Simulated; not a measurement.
H4BN, SMILES `BN` (charge 0, multiplicity 3).

Z-matrix (Å, degrees):
```
N
H 1 1.0114
H 1 1.0169 2 112.40
B 1 1.4433 2 123.79 3 -179.87
H 4 1.2382 1 114.26 2 124.21
H 4 1.2382 5 97.74 1 -121.05
```
Charge 0, spin multiplicity 3.

Problem. Give the CASSCF energy and the corrected energy for SC-NEVPT2@CASSCF(2e,2o)/cc-pVTZ // B3LYP-D3(BJ)/def2-TZVP.

Solution. 
- CASSCF energy: -81.3645 Ha
- corrected energy: -81.6765 Ha
